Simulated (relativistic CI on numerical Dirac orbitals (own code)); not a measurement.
Method of calculation: Dirac-Coulomb-Breit CI, orbitals from a KLI potential per configuration, model QED (radiative potential, 1s self-energy scaled to tabulated hydrogen-like ionisation energies), unscaled Slater integrals (own radial code, finite nucleus).

The strongest absorption lines from the ground level of an ion, among the configurations computed and to levels below about 4390 eV (vacuum wavelength in nm, gf): 0.29307 (0.65), 0.29600 (0.73), 0.29799 (1.4), 0.30568 (0.79), 0.32459 (0.79), 0.32565 (0.51), 1.4302 (1.5), 1.4974 (0.51).

(1) Which ion is it?
A. Ra⁶²⁺
B. Fm⁷⁴⁺
C. Sg⁸⁰⁺
D. Fm⁷²⁺

Answers

(1) B. Fm⁷⁴⁺ has 26 electrons and the ground level 3s2.3p6.3d8 3F_4; the strongest line goes to 3s2.3p5.3d9 3D°_3. The pattern of lines fixes the number of electrons, and along that sequence the line energies rise steadily with the charge (about as its square where n changes within one kind of shell, about linearly where n is kept but much faster in heavy ions where fine structure, which grows about as Z⁴, sets the gap, and irregularly where shells cross), which fixes Z. Configurations outside the model, such as inner-shell arrays, can give stronger lines. At this charge energies of transitions that change n are usually good to better than 1 %, and those within a shell (Δn = 0) to a few per cent.

LS names give the leading component of a level, which can be under half, so a name can repeat, a term be missing and a line seem to break the LS rules.

The run behind this took 0.71 s of wall time on one thread (processor not recorded).
